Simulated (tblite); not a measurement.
Record of a relaxation.

Species: C5H9FO3Si.
Numbering: `[CH3:1][C:2](=[O:3])[C@@H:4]1[C@H:5]([O:6][SiH3:7])[O:8][C@H:9]1[F:10]` (hydrogens: H11, H12, H13 on C1; H14 on C4; H15 on C5; H16, H17, H18 on Si7; H19 on C9)

Computed with GFN2-xTB (tblite), gas phase: L-BFGS steps from a force-field or distance-geometry start until the largest atomic force falls under 0.01 eV/Å. 4 of its 232 geometries are shown.

Step 0: E = -923.6562 eV, largest atomic force 2.951 eV/Å
```
atom  x, y, z in Å  |  force x, y, z in eV/Å
C1     -1.557   -1.577   -0.362   -0.805   0.154  -1.608
C2     -1.502   -0.354    0.491   -1.321  -1.249   2.325
O3     -2.012   -0.429    1.600    0.266   0.138  -0.414
C4     -0.846    0.908    0.108   -1.292  -2.061   0.179
C5      0.610    0.867   -0.194    0.451   0.830  -1.918
O6      1.369   -0.037    0.507    0.875  -0.547  -2.192
Si7     2.362   -0.876   -0.631    0.422  -0.320   0.995
O8      0.672    2.187    0.321    1.436   0.442   0.703
C9     -0.373    1.810    1.199   -1.074   2.063  -0.349
F10    -1.265    2.836    1.451    0.949  -0.520   0.335
H11    -1.071   -2.428    0.125   -0.278   0.297  -0.124
H12    -2.657   -1.788   -0.537    1.183  -0.063   0.422
H13    -1.139   -1.395   -1.365    0.123  -0.189   0.375
H14    -1.427    1.414   -0.656    0.110   0.334  -0.030
H15     0.805    0.847   -1.289    0.120   0.305   0.552
H16     3.723   -1.008   -0.075   -0.477   0.174   0.069
H17     2.431   -0.123   -1.901    0.052  -0.184   0.262
H18     1.801   -2.215   -0.895   -0.126   0.308   0.130
H19     0.066    1.372    2.095   -0.614   0.087   0.289
```

Step 77: E = -925.0679 eV, largest atomic force 0.089 eV/Å
```
atom  x, y, z in Å  |  force x, y, z in eV/Å
C1     -1.808   -1.489   -0.363    0.010  -0.009   0.002
C2     -1.514   -0.458    0.688   -0.020   0.020   0.019
O3     -1.725   -0.624    1.860    0.058   0.034  -0.059
C4     -0.941    0.842    0.150    0.004   0.027   0.042
C5      0.517    0.772   -0.370   -0.014  -0.046   0.016
O6      1.056   -0.470   -0.415    0.062   0.021  -0.057
Si7     2.624   -0.863   -0.717   -0.032  -0.028   0.020
O8      0.965    1.565    0.731   -0.057   0.012   0.004
C9     -0.339    1.771    1.203    0.038   0.016   0.027
F10    -0.717    3.075    1.057    0.010  -0.016  -0.014
H11    -1.314   -2.417   -0.085   -0.003  -0.026  -0.008
H12    -2.880   -1.679   -0.374    0.021  -0.002  -0.029
H13    -1.468   -1.174   -1.343   -0.028  -0.013  -0.012
H14    -1.644    1.315   -0.536   -0.007   0.005   0.028
H15     0.687    1.316   -1.313   -0.009  -0.050  -0.012
H16     3.526   -0.362    0.314   -0.031   0.016  -0.004
H17     2.998   -0.313   -2.026    0.006  -0.015   0.030
H18     2.450   -2.309   -0.727   -0.014   0.050  -0.002
H19    -0.482    1.510    2.257    0.006   0.002   0.011
```

Step 154: E = -925.1806 eV, largest atomic force 0.102 eV/Å
```
atom  x, y, z in Å  |  force x, y, z in eV/Å
C1     -2.050   -1.470   -0.253    0.043  -0.006   0.056
C2     -1.081   -0.680    0.578    0.060   0.033   0.023
O3     -0.481   -1.123    1.522   -0.037   0.001   0.028
C4     -0.862    0.733    0.089   -0.007   0.049  -0.031
C5      0.365    0.857   -0.868    0.042   0.000  -0.041
O6      1.066   -0.278   -1.079    0.000  -0.014   0.010
Si7     2.454   -0.688   -0.277    0.002   0.029  -0.068
O8      1.002    1.762    0.030    0.064  -0.024  -0.046
C9     -0.025    1.661    0.974   -0.031   0.012   0.010
F10    -0.594    2.876    1.212   -0.082  -0.032  -0.051
H11    -2.068   -2.500    0.097   -0.060   0.054  -0.061
H12    -3.041   -1.025   -0.166    0.018  -0.070  -0.024
H13    -1.746   -1.434   -1.299   -0.012  -0.004   0.069
H14    -1.766    1.190   -0.309    0.016   0.016   0.047
H15     0.138    1.333   -1.834    0.044   0.001   0.027
H16     2.286   -0.705    1.175   -0.005   0.006  -0.080
H17     3.514    0.245   -0.670   -0.061  -0.063   0.053
H18     2.579   -2.015   -0.872   -0.008   0.077   0.032
H19     0.301    1.271    1.944    0.013  -0.064   0.048
```

Step 231: E = -925.2073 eV, largest atomic force 0.008 eV/Å
```
atom  x, y, z in Å  |  force x, y, z in eV/Å
C1     -1.785   -1.533   -0.268    0.002   0.005  -0.004
C2     -1.124   -0.604    0.705    0.001  -0.001   0.001
O3     -0.765   -0.920    1.808    0.000  -0.005   0.002
C4     -0.892    0.791    0.159   -0.002  -0.006  -0.001
C5      0.300    0.910   -0.838    0.005   0.000  -0.002
O6      0.934   -0.236   -1.168    0.001   0.000   0.004
Si7     2.305   -0.769   -0.417   -0.003  -0.002  -0.002
O8      1.017    1.717    0.095    0.004   0.000  -0.001
C9     -0.031    1.710    1.024   -0.003  -0.004  -0.003
F10    -0.561    2.958    1.178    0.000   0.004   0.003
H11    -1.958   -2.500    0.196    0.001   0.003  -0.002
H12    -2.725   -1.114   -0.620    0.003  -0.003   0.001
H13    -1.123   -1.650   -1.125   -0.005  -0.002   0.006
H14    -1.817    1.246   -0.194   -0.002   0.003  -0.001
H15     0.067    1.472   -1.754   -0.001   0.002  -0.001
H16     2.078   -0.989    1.009    0.000   0.004   0.002
H17     3.397    0.171   -0.637    0.000  -0.001   0.002
H18     2.415   -2.006   -1.179    0.000   0.001  -0.003
H19     0.257    1.355    2.020   -0.002   0.001  -0.003
```

**Question.** Summarise the path.

**Answer.** The energy falls by 35.77 kcal/mol from step 0 to step 231; nine tenths of that is first reached at step 59. It rises by more than 0.2 meV at step 118. The largest force goes from 2.951 to 0.008 eV/Å. Among the bonds O6–Si7 changes most, from 1.728 to 1.652 Å; the atoms move by 0.940 Å rms after alignment.

The cost below is that of the whole relaxation. Time: 2.1 s. Hardware: one thread of an Arm Neoverse V1, no GPU (shared host).
